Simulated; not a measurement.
Values are calculated unless marked as measured or tabulated.
All-electron atom: I32+ in [Ar] 3d3.

Code: a radial shooting solver on a logarithmic mesh with Libxc functionals. Model: scalar-relativistic Kohn-Sham, BLYP, spin-polarised, spherical densities, finite nucleus; open shells are filled with parallel spins first (spin-orbit coupling, left out, can overturn this in heavy ions); Fermi nuclear charge, rms radius 4.75 fm.

Energy parts (eV):
part                       energy
total                 -174009.702
kinetic                183555.260
electron-nucleus      -386749.060
Hartree                 32713.521
exchange-correlation    -3529.424

Orbitals (lengths in bohr, moments of r in powers of bohr; <r^-3> diverges for s and p1/2):
[
 {"orbital": "1s up", "occ.": "1", "eigenvalue (eV)": "-34531.41", "<r^-3>": "-", "<r^2>": "0.001005", "<r^4>": "2.641e-06"},
 {"orbital": "1s down", "occ.": "1", "eigenvalue (eV)": "-34531.30", "<r^-3>": "-", "<r^2>": "0.001005", "<r^4>": "2.641e-06"},
 {"orbital": "2s up", "occ.": "1", "eigenvalue (eV)": "-6612.573", "<r^-3>": "-", "<r^2>": "0.01596", "<r^4>": "0.0004342"},
 {"orbital": "2s down", "occ.": "1", "eigenvalue (eV)": "-6602.001", "<r^-3>": "-", "<r^2>": "0.01593", "<r^4>": "0.0004326"},
 {"orbital": "2p up", "occ.": "3", "eigenvalue (eV)": "-6099.267", "<r^-3>": "5835", "<r^2>": "0.01261", "<r^4>": "0.0003117"},
 {"orbital": "2p down", "occ.": "3", "eigenvalue (eV)": "-6091.258", "<r^-3>": "5850", "<r^2>": "0.01257", "<r^4>": "0.0003100"},
 {"orbital": "3s up", "occ.": "1", "eigenvalue (eV)": "-2332.774", "<r^-3>": "-", "<r^2>": "0.09791", "<r^4>": "0.01414"},
 {"orbital": "3s down", "occ.": "1", "eigenvalue (eV)": "-2320.882", "<r^-3>": "-", "<r^2>": "0.09832", "<r^4>": "0.01426"},
 {"orbital": "3p up", "occ.": "3", "eigenvalue (eV)": "-2169.074", "<r^-3>": "1341", "<r^2>": "0.09485", "<r^4>": "0.01377"},
 {"orbital": "3p down", "occ.": "3", "eigenvalue (eV)": "-2156.730", "<r^-3>": "1329", "<r^2>": "0.09533", "<r^4>": "0.01392"},
 {"orbital": "3d up", "occ.": "3", "eigenvalue (eV)": "-1954.535", "<r^-3>": "193.4", "<r^2>": "0.07609", "<r^4>": "0.009805"},
 {"orbital": "3d down", "occ.": "0", "eigenvalue (eV)": "-1939.256", "<r^-3>": "192.5", "<r^2>": "0.07665", "<r^4>": "0.009968"}
]

The highest occupied level is 3d up at -1954.5 eV. Spin moment in Bohr magnetons: 3. The spin density at the nucleus is -11.20 e/bohr^3 (1s -1.60, 2s -33.80, 3s 24.20). Summed over all electrons, <r^2> = 1.104 bohr^2, which gives a Langevin (diamagnetic) susceptibility term of -0.875 x 10^-6 cm^3/mol. The electron density at the nucleus is 2.571e+05 e/bohr^3 (large components only). The density falls to 0.001 e/bohr^3 at r = 0.87 bohr. For comparison, the ionisation energy in NIST's Atomic Spectra Database is 1999 eV (theoretical). In exact Kohn-Sham theory the highest level is minus the ionisation energy, but local and semilocal functionals leave it too shallow, through self-interaction and a potential that decays too fast; potentials with the right tail come closer.

Time and hardware: the calculation behind this took 0.17 s (wall time) on one thread (processor not recorded).
